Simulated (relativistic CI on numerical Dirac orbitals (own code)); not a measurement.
# Calculated levels, Ac XXIX

These numbers are calculated, not measured: Dirac-Coulomb-Breit CI, orbitals from a KLI potential per configuration, model QED, unscaled Slater integrals (own radial code, finite nucleus).

CI space (outside the closed core [Kr]): 4d¹⁰4f¹⁴5s, 4d¹⁰4f¹⁴5p, 4d¹⁰4f¹³5s², 4d¹⁰4f¹⁴5d, 4d¹⁰4f¹³5s5p, 4d¹⁰4f¹⁴5f, 4d¹⁰4f¹⁴5g, 4d¹⁰4f¹³5s5d, 4d¹⁰4f¹⁴6s, 4d¹⁰4f¹⁴6p, 4d⁹4f¹⁴5s², 4d¹⁰4f¹³5s5f, 4d¹⁰4f¹³5s6s, 4d¹⁰4f¹⁴6d, 4d¹⁰4f¹³5s6p, 4d⁹4f¹⁴5s5p, 4d¹⁰4f¹⁴6f, 4d¹⁰4f¹⁴7s. Double excitations out of closed p, d and f shells are left out; levels of such configurations are missing from the list, as are those of other unlisted configurations, and high levels can miss mixing partners.

The lowest level is 4d¹⁰4f¹⁴5s ²S1/2, with 100 % of that term; Hund's rules for 4d¹⁰4f¹⁴5s give ²S with J = 1/2, in agreement.

```tsv
No.	Configuration	Term	J	E (eV)	%	Next component (%)	Lifetime (s)
1	4d¹⁰4f¹⁴5s	²S	1/2	0.000	100		
2	4d¹⁰4f¹⁴5p	²P°	1/2	62.053	100		2.73e-11
3	4d¹⁰4f¹³5s²	²F°	7/2	114.470	100		3.21e-01
4	4d¹⁰4f¹⁴5p	²P°	3/2	119.968	100		3.71e-12
5	4d¹⁰4f¹³5s²	²F°	5/2	123.533	100		1.67e-04
6	4d¹⁰4f¹³5s5p	⁴D	7/2	168.323	34	26 ⁴F	4.65e-09
7	4d¹⁰4f¹³5s5p	²G	7/2	172.933	34	29 ⁴D	8.16e-11
8	4d¹⁰4f¹³5s5p	⁴G	9/2	173.157	37	36 ²G	7.04e-11
9	4d¹⁰4f¹³5s5p	²D	5/2	173.467	32	23 ⁴F	6.77e-11
10	4d¹⁰4f¹³5s5p	⁴G	5/2	177.639	56	19 ²F	1.21e-09
11	4d¹⁰4f¹³5s5p	²G	7/2	182.464	41	32 ⁴G	6.89e-11
12	4d¹⁰4f¹³5s5p	²D	5/2	182.495	33	21 ⁴G	8.01e-11
13	4d¹⁰4f¹³5s5p	⁴F	3/2	183.002	49	37 ²D	6.39e-11
14	4d¹⁰4f¹⁴5d	²D	3/2	217.213	100		1.53e-12
15	4d¹⁰4f¹³5s5p	⁴G	11/2	226.372	100		1.05e-06
16	4d¹⁰4f¹³5s5p	²D	3/2	227.756	69	30 ⁴D	8.41e-09
17	4d¹⁰4f¹⁴5d	²D	5/2	227.782	83	8 4d¹⁰4f¹³5s5p ⁴D	4.07e-12
18	4d¹⁰4f¹³5s5p	⁴D	5/2	228.318	32	27 ²F	2.22e-11
19	4d¹⁰4f¹³5s5p	²F	7/2	228.992	33	32 ⁴F	3.29e-10
20	4d¹⁰4f¹³5s5p	⁴F	9/2	229.085	59	24 ²G	5.16e-10
21	4d¹⁰4f¹³5s5p	⁴D	1/2	234.253	100		1.01e-06
22	4d¹⁰4f¹³5s5p	⁴D	3/2	236.037	53	29 ⁴F	2.24e-10
23	4d¹⁰4f¹³5s5p	²G	9/2	236.583	55	44 ⁴G	2.98e-11
24	4d¹⁰4f¹³5s5p	²F	5/2	237.459	30	28 ²D	7.07e-12
25	4d¹⁰4f¹³5s5p	⁴F	7/2	238.208	32	29 ²F	1.72e-10
26	4d¹⁰4f¹³5s5p	²D	5/2	238.549	58	37 ⁴F	3.56e-12
27	4d¹⁰4f¹³5s5p	²G	9/2	238.788	84	14 ⁴F	2.41e-12
28	4d¹⁰4f¹³5s5p	²F	7/2	240.824	73	17 ²G	2.07e-12
29	4d¹⁰4f¹³5s5p	²D	3/2	246.681	77	21 ⁴F	2.37e-12
30	4d¹⁰4f¹³5s5p	²G	7/2	247.915	72	16 ²F	2.23e-12
31	4d¹⁰4f¹³5s5p	²F	5/2	249.835	77	10 ⁴G	2.05e-12
32	4d¹⁰4f¹³5s5d	⁴P°	5/2	327.077	71	23 ⁴D°	1.54e-12
33	4d¹⁰4f¹³5s5d	²H°	9/2	329.559	48	39 ⁴H°	1.39e-12
34	4d¹⁰4f¹³5s5d	²P°	3/2	330.000	36	23 ⁴P°	1.58e-12
35	4d¹⁰4f¹³5s5d	⁴F°	7/2	330.427	40	33 ⁴D°	1.42e-12
36	4d¹⁰4f¹³5s5d	⁴H°	11/2	330.731	52	37 ²H°	1.49e-12
37	4d¹⁰4f¹³5s5d	⁴F°	5/2	332.123	32	28 ²F°	1.50e-12
38	4d¹⁰4f¹³5s5d	⁴F°	9/2	332.551	35	32 ⁴G°	1.48e-12
39	4d¹⁰4f¹³5s5d	²G°	7/2	332.929	36	19 ⁴G°	1.46e-12
40	4d¹⁰4f¹³5s5d	⁴H°	7/2	337.921	81	14 ²G°	1.40e-12
41	4d¹⁰4f¹³5s5d	⁴P°	3/2	338.375	39	33 ²D°	1.58e-12
42	4d¹⁰4f¹³5s5d	⁴D°	1/2	338.884	47	34 ⁴P°	2.04e-12
43	4d¹⁰4f¹³5s5d	⁴H°	13/2	339.103	100		3.10e-12
44	4d¹⁰4f¹³5s5d	⁴F°	3/2	339.587	68	13 ⁴P°	1.63e-12
45	4d¹⁰4f¹³5s5d	²D°	5/2	340.007	31	30 ²F°	1.43e-12
```

Energies count from the lowest computed level; ° marks odd parity; lifetimes are radiative, by E1, M1, E2, M2, E3 decay to levels of this space only.

The mean weight of the leading LS term, summed over parents, in these 45 levels is 60 %, and that of the leading jj configuration (from the same eigenvectors) 93 %, so jj coupling describes them better and the LS labels are nominal.

At this charge energies of transitions that change n are usually good to better than 1 %, and those within a shell (Δn = 0) to a few per cent.

LS names give the leading component of a level, which can be under half, so a name can repeat, a term be missing and a line seem to break the LS rules.

Timing: the calculation behind this took 1.2 s (wall time) on one thread of Arm Neoverse V2. The host was shared, so the time is rough.
